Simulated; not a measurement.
Reaction (SMILES): [SeH] (HSe) → [SeH-] (an electron is taken up)

Wanted: adiabatic electron affinity (0 K, with zero-point energies), in eV. Positive where the reaction releases energy. Conventions: non-relativistic; six Cartesian d functions in 6-31G* and its kin unless marked 5d; open shells spin-unrestricted; no spin-orbit coupling. Ab initio and DFT rows: single points at B3LYP-D3(BJ) geometries, with unscaled harmonic terms from B3LYP/6-31G* (LANL2DZ past Ar) at its own minima. Sets without +, aug- or the D of def2-TZVPD hold no diffuse functions, which anions need.

```tsv
species	coefficient	E at PBE/6-31G*, Eh	E at PBE/def2-TZVPD, Eh	zero-point energy, kcal/mol
[SeH] (HSe)	+1	-2401.45689	-2401.75055	3.17
[SeH-]	-1	-2401.52657	-2401.83542	3.01
```

 1 Eh = 27.2114 eV and 1 eV = 23.0605 kcal/mol.

Work the quantity out at each level.


- PBE/6-31G*: the sum of coefficient times E is 0.06968 Eh, or 1.896 eV; the thermal terms add 0.007. Result: 1.90 eV.
- PBE/def2-TZVPD: the sum of coefficient times E is 0.08487 Eh, or 2.309 eV; the thermal terms add 0.007. Result: 2.32 eV.
